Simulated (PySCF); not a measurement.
Trends in electronic spectra. Method: TDDFT PBE0/def2-SVPD, vertical, gas phase, core orbitals frozen in the response in PySCF 2.14.0, density-fitted response routines. Geometries: GFN2-xTB; one conformer of each isolated species. Triplets are in the Tamm–Dancoff approximation.

Problem. Rank by computed lowest singlet excitation energy, highest first.
A. `C[SiH2][SiH2]C(C)C`
B. `CC(=O)/C=C\C(N)=O`
C. `NC(=O)[C@@H]1C=CCO1`
D. `CO[C@@]1(C)O[C@H]1C#N`
E. `C=CO/C=C\C(N)=O`
F. `CCSCC(F)(F)F`
G. `FC1CC1`
H. `COc1ccc(N)o1`

Solution. G (7.88 eV), D (6.94 eV), A (6.75 eV), F (5.65 eV), C (5.46 eV), E (4.63 eV), H (4.43 eV), B (3.64 eV).

```
               SMILES  S1 (eV)  T1 (eV)  α (au)  f (S1)  HOMO (eV)  LUMO (eV)    S1 mainly
               FC1CC1     7.88     7.64    35.4   0.003      -8.25       0.98    H→L (92%)
CO[C@@]1(C)O[C@H]1C#N     6.94     5.82    69.6   0.066      -8.39      -0.19    H→L (61%)
   C[SiH2][SiH2]C(C)C     6.75     6.04   107.6   0.036      -7.78       0.08    H→L (91%)
         CCSCC(F)(F)F     5.65     5.12    72.4   0.001      -6.88       0.38    H→L (92%)
  NC(=O)[C@@H]1C=CCO1     5.46     4.28    70.8   0.025      -6.86      -0.09    H→L (62%)
      C=CO/C=C\C(N)=O     4.63     3.69    83.1   0.000      -7.11      -1.01  H-1→L (96%)
         COc1ccc(N)o1     4.43     3.66    74.7   0.006      -4.98       0.56    H→L (97%)
    CC(=O)/C=C\C(N)=O     3.64     3.24    76.7   0.005      -7.57      -2.54    H→L (80%)
```

H and L stand for HOMO and LUMO.

Mean S1 by what the SMILES shows (count): single bonds only 6.76 eV (3); a double or triple bond but no aromatic ring 5.17 eV (4).

- `FC1CC1`: Löwdin shares by element: HOMO carbon 66%, fluorine 24%; LUMO carbon 52%, hydrogen 13% or more (atoms not listed hold the other 34%).
- `CO[C@@]1(C)O[C@H]1C#N`: Löwdin shares by element: HOMO oxygen 42% or more, carbon 26% or more (atoms not listed hold the other 32%); LUMO carbon 39% or more, nitrogen 28%, oxygen 16% or more (atoms not listed hold the other 18%).
- `C[SiH2][SiH2]C(C)C`: Löwdin shares by element: HOMO silicon 44%, carbon 29% or more (atoms not listed hold the other 27%); LUMO silicon 39%, carbon 14% or more, hydrogen 6% or more (atoms not listed hold the other 41%).
- `CCSCC(F)(F)F`: Löwdin shares by element: HOMO sulfur 70%, carbon 17% or more; LUMO sulfur 57%, carbon 17% or more, hydrogen 4% or more (atoms not listed hold the other 22%).
- `NC(=O)[C@@H]1C=CCO1`: Löwdin shares by element: HOMO oxygen 45%, carbon 18% or more (atoms not listed hold the other 37%); LUMO carbon 71% or more (atoms not listed hold the other 29%).
- `C=CO/C=C\C(N)=O`: Löwdin shares by element: HOMO carbon 52% or more, oxygen 20% or more (atoms not listed hold the other 28%); LUMO carbon 59% or more, oxygen 13% or more (atoms not listed hold the other 28%).
- `COc1ccc(N)o1`: Löwdin shares by element: HOMO carbon 48% or more, nitrogen 16% (atoms not listed hold the other 37%); LUMO hydrogen 24% or more, oxygen 13% or more, carbon 12% or more (atoms not listed hold the other 51%).
- `CC(=O)/C=C\C(N)=O`: Löwdin shares by element: HOMO oxygen 70% or more, carbon 17% or more, nitrogen 7%; LUMO carbon 58% or more, oxygen 17% or more (atoms not listed hold the other 24%).

Without π bonds the low states may be Rydberg-like; a valence basis with one diffuse set may place them up to an eV too high.

Run times: 8 timed runs behind this (TDDFT PBE0/def2-SVPD; inputs of 9 to 20 atoms) took 7.3 s to 2.3 min of wall time each (median 38 s), on one thread of various AMD EPYC, Arm Neoverse and Intel Xeon processors (where recorded). Some hosts were shared with other jobs, which can slow a run.
